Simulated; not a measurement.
Start from `O[SiH]([SiH3])O[SiH3]` and change one atom or group to get `O[SiH]([SiH3])[GaH2]`.

PBE0-D4/def2-TZVP geometries, multiplicity 1. Each molecule was computed in one conformer, which needn't be the lowest.

Scalar relativity is left out up to krypton.

```tsv
property	`O[SiH]([SiH3])O[SiH3]`
HOMO energy (PBE/def2-TZVPP) / eV	-6.57
HOMO energy (ωB97M-V/def2-TZVPP) / eV	-9.87
HOMO–LUMO gap (PBE0/def2-TZVPP) / eV	7.46
zero-point energy (PBE0-D4/def2-TZVP) / kJ/mol	205.1
ideal-gas entropy at 298 K and 1 bar (rigid rotor, harmonic PBE0-D4/def2-TZVP) / J/(mol·K)	420
HOMO–LUMO gap (B3LYP/def2-TZVPP) / eV	7.08
```

(1) What does the change do to each property? (Best estimate.)

Results:

(1) The program gave:
```
                                                                                  property  `O[SiH]([SiH3])[GaH2]`  shift
                                                         HOMO energy (PBE/def2-TZVPP) / eV                   -6.09   0.48
                                                     HOMO energy (ωB97M-V/def2-TZVPP) / eV                   -9.12   0.75
                                                      HOMO–LUMO gap (PBE0/def2-TZVPP) / eV                    4.97  -2.49
                                            zero-point energy (PBE0-D4/def2-TZVP) / kJ/mol                   159.6  -45.5
ideal-gas entropy at 298 K and 1 bar (rigid rotor, harmonic PBE0-D4/def2-TZVP) / J/(mol·K)                     396    -24
                                                     HOMO–LUMO gap (B3LYP/def2-TZVPP) / eV                    4.54  -2.54
```

With PBE0 the HOMO rises by 0.64 eV and the LUMO falls by 1.86 eV, so the gap narrows by about 2.50 eV. PBE moves the HOMO by 0.48 eV and ωB97M-V by 0.75 eV. The zero-point energy changes by -45.5 kJ/mol with -6 modes. Modes under 60 cm⁻¹, often nearly free rotors, make the harmonic entropy too high.

B3LYP here is the variant with VWN-RPA as its local correlation; programs differ in this.

Wall-clock times of runs on species here (11 to 13 atoms): PBE0-D4/def2-TZVPP single point (2 runs), 4.1 to 10 s each on 2 to 4 threads; B97M-V/def2-TZVPP single point (2 runs), 11 to 22 s each on 2 to 4 threads; PBE0-D4/def2-TZVP relaxation (2 runs), 62 to 80 s each on 2 to 4 threads, plus one NVIDIA H100 GPU for one of the runs; PBE0-D4/def2-TZVP vibrational analysis (2 runs), 2.1 to 2.5 min each on 2 to 4 threads, plus one NVIDIA H100 GPU for one of the runs. The processor was Arm Neoverse V2 (where recorded). Some hosts and some GPUs were shared, so the times are rough. The program was a development build.
